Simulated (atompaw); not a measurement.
Logarithmic derivatives: promethium (Pm), PAW (atompaw)

```json
{
  "Element": "promethium",
  "Generator": "atompaw 4.2.0.5",
  "Type": "PAW",
  "Functional": "PBE",
  "Relativity": "scalar-relativistic",
  "Frozen core": "[Kr] 4d10",
  "Valence charge": "15",
  "Reference configuration": "4f4 5s2 5p6 5d0 6s0 6p0 (charge +3)",
  "Partial waves": "5s (bound); 6s (bound, empty); 5p (bound); 6p (bound, empty); 5d (bound, empty); 5d channel at -0.5 Ry; 4f (bound); 4f channel at -1.95 Ry",
  "Local potential": "ultrasoft scheme with l = 4 at 1 Ry, radius 2.90 bohr",
  "Core correction": "smooth core density matched at 2.55 bohr",
  "Augmentation charge": "sinc compensation charge, radius 2.25 bohr; PAW radius 3.00 bohr; waves and projectors: bloechl"
}
```

The phase is arctan(r·u′/u) with u = r·R(r), unwrapped; energies in Ry, scanned from -7 to 5 Ry. A pole is an energy at which the radial function vanishes at the test radius. The pseudo phase is shifted by a multiple of π to meet the all-electron one at the reference energy, and phase errors are pseudo minus all-electron; the curves can meet again beyond the range given. Levels narrower than the energy grid can be missing from the lists of poles.

For each channel, where are the poles, and over which energies does the pseudopotential scatter like the atom?

| channel | radius (bohr) | reference energy (Ry) | poles, all-electron | poles, pseudo | unbroken range about the reference energy with phases within 0.05 rad | phase error 1 Ry above the reference energy (rad) |
| --- | --- | --- | --- | --- | --- | --- |
| s | 3.02 | -1.59 | -5.04, 0.69 | -5.04, 0.51, 4.33 | below 1.3 | -0.007 |
| p | 3.02 | -1.22 | -3.48, 1.92 | -3.48, 1.79 | below 3.3 | -0.005 |
| d | 3.02 | -1.79 | -1.25, 4.07 | -1.25, 3.97 | the whole range | -0.000 |
| f | 3.02 | -2.33 | -2.30, 1.42 | -2.30, 2.03 | below -0.6 | +0.001 |

Phases in the f channel:

| E (Ry) | all-electron | pseudo |
| --- | --- | --- |
| -7.00 | 1.436 | 1.436 |
| -6.52 | 1.430 | 1.430 |
| -6.04 | 1.423 | 1.424 |
| -5.56 | 1.416 | 1.416 |
| -5.08 | 1.407 | 1.407 |
| -4.60 | 1.396 | 1.397 |
| -4.12 | 1.383 | 1.383 |
| -3.64 | 1.366 | 1.366 |
| -3.16 | 1.342 | 1.343 |
| -2.68 | 1.298 | 1.298 |
| -2.20 | -1.772 | -1.772 |
| -1.72 | -1.887 | -1.887 |
| -1.24 | -1.999 | -1.997 |
| -0.76 | -2.259 | -2.242 |
| -0.28 | -3.204 | -3.057 |
| 0.20 | -4.251 | -4.131 |
| 0.68 | -4.545 | -4.469 |
| 1.16 | -4.668 | -4.601 |
| 1.64 | -4.746 | -4.672 |
| 2.12 | -4.814 | -4.721 |
| 2.60 | -4.894 | -4.759 |
| 3.08 | -5.031 | -4.793 |
| 3.56 | -5.427 | -4.828 |
| 4.04 | -6.856 | -4.868 |
| 4.52 | -7.492 | -4.919 |
| 5.00 | -7.662 | -4.995 |

Cost: the atompaw run behind this took 25 s on one thread (processor not recorded).
